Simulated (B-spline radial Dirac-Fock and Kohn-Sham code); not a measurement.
# Form factor and incoherent scattering function of Hs⁷⁷⁺

System: the Hs⁷⁷⁺ ion in the configuration [Ar] 3d10 4s2 4p1 (predicted ground configuration).

Level of theory: Dirac-Fock orbitals of the configuration average with a finite nucleus; a B-spline atomic structure program. f₀ is the Fourier transform of the spherical electron density, S the Waller-Hartree incoherent function, and s = sin θ/λ. The electron scattering factor follows from the Mott-Bethe formula f_e = 0.023934 Å⁻¹·(Z − f₀)/s².

```tsv
s (Å⁻¹)	f₀	S	f_e (Å)
0	31.000	0.000	–
0.07	30.983	0.018	376.187
0.09	30.972	0.030	227.602
0.1	30.966	0.037	184.373
0.13	30.943	0.063	109.130
0.16	30.913	0.095	72.070
0.19	30.878	0.134	51.131
0.24	30.805	0.212	32.076
0.29	30.717	0.308	21.994
0.36	30.565	0.470	14.300
0.44	30.355	0.693	9.599
0.54	30.037	1.023	6.399
0.66	29.582	1.485	4.309
0.82	28.861	2.190	2.817
1	27.918	3.067	1.917
1.23	26.553	4.253	1.288
1.51	24.737	5.710	0.874
1.86	22.378	7.462	0.592
2.28	19.620	9.418	0.407
2.8	16.536	11.624	0.279
3.44	13.373	14.013	0.191
4.22	10.419	16.466	0.131
5.18	7.931	18.986	0.089
```

f₀ starts at the number of electrons, 31, and has fallen to half at s ≈ 3.01 Å⁻¹. The sum of ⟨r²⟩ over the electrons is 0.4613 bohr². For an ion f_e diverges as s goes to zero, because of the net charge.

Values without a named source are computed, but for edge energies of neutral atoms, which are taken from tables.
